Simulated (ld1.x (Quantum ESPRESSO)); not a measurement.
## Building the ultrasoft potential for promethium (Pm) (PBE, fully relativistic).

Pm, ultrasoft, made with ld1.x (Quantum ESPRESSO) 7.5 (PBE, fully relativistic). Core [Kr] 4d10 4f4, reference 5s2 5p6 5d1 6s2 6p0. Waves: 5s (bound): rcut 2.25, rcutus 2.45 bohr; 6s (bound): rcut 2.25, rcutus 2.45 bohr; 5p (bound): rcut 2.45, rcutus 2.60 bohr; 6p (bound, empty): rcut 2.45, rcutus 2.60 bohr; 5d (bound): rcut 2.50, rcutus 3.35 bohr; 5d channel at 4.05 Ry: rcut 2.50, rcutus 3.35 bohr. Local part: all-electron potential smoothed inside 3.35 bohr (lloc = -1). Core correction: a·sin(br)/r model core inside 1.70 bohr. Augmentation charge: PSQ, inside the norm-conserving radii.

Open shells are filled in proportion to 2j + 1 (rel_dist='average').

Question: Does the generator finish with these settings?

Answer: Yes, a potential is produced and its reference levels are reproduced.

Question: Estimate the cutoffs (Ry, on a coarse ladder) from which the occupation-weighted sum of valence levels, in a spherical-Bessel basis at the reference potential, stays within 10 and 1 mRy of its value at 400 Ry.

Answer: 15 Ry and 21 Ry.

Question: What does a ghost test show?

Answer: No extra level below or beside the all-electron valence levels (s, p1/2, p3/2, d3/2, d5/2, f tested).

Question: Is the overlap operator S = 1 + Σ q|β⟩⟨β| positive definite (Bessel basis up to 400 Ry)?

Answer: Yes: its lowest eigenvalue is 0.09 (p1/2 channel).

Question: Which valence shell sets the plane-wave cutoff?

Answer: 6s: its level needs 18 Ry to come within 1 mRy, against 12 Ry for 5p.

Its largest configuration-test error is -10 meV (5s2 5p6 5d1 6s1 6p0). Test run stopped at test 4 of 7 (negative rho), 2 before it not solved. Not counted: 5s2 5p6 5d1 6s0 6p0 (solver errors, printed error -582 eV); 5s2 5p6 5d0 6s0 6p0 (solver errors, printed error -498 eV).

Run time: the calculation behind this took 4 s of wall time on one thread (processor not recorded).
